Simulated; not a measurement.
Values are calculated unless marked as measured or tabulated.
Sg IV, 103 electrons, occupied as [Rn] 5f14 6d3. Code: a radial shooting solver on a logarithmic mesh with Libxc functionals. Model: scalar-relativistic Kohn-Sham, PBE, spin-unpolarised, spherical densities, point nucleus.

Unscreened Slater integrals over Kohn-Sham orbitals (cm^-1).

F0(6d,6d): 100170
F2(6d,6d): 53707
F4(6d,6d): 35943
F0(6d,5f): 124740
F2(6d,5f): 37280
F4(6d,5f): 18720
G1(6d,5f): 15232
G3(6d,5f): 12735
G5(6d,5f): 9988.8
F0(6d,6p): 115670
F2(6d,6p): 56001
G1(6d,6p): 61885
G3(6d,6p): 38928
F0(6d,6s): 121430
G2(6d,6s): 28228
F0(5f,5f): 231200
F2(5f,5f): 116430
F4(5f,5f): 76882
F6(5f,5f): 56817
F0(5f,6p): 169260
F2(5f,6p): 70090
G2(5f,6p): 38482
G4(5f,6p): 29594
F0(5f,6s): 199960
G3(5f,6s): 56921
F0(6p,6p): 145540
F2(6p,6p): 79848
F0(6p,6s): 160230
G1(6p,6s): 95248
F0(6s,6s): 183270

Derived for the open shells (J is the average intra-shell exchange parameter used in DFT+U). 6d: Racah B = F2/49 - 5 F4/441 = 688.6 cm^-1, C = 35 F4/441 = 2853 cm^-1, C/B = 4.14, F4/F2 = 0.669, J = (F2 + F4)/14 = 6404 cm^-1.

Time and hardware: the run behind this took 0.28 s of wall time on one thread (processor not recorded).
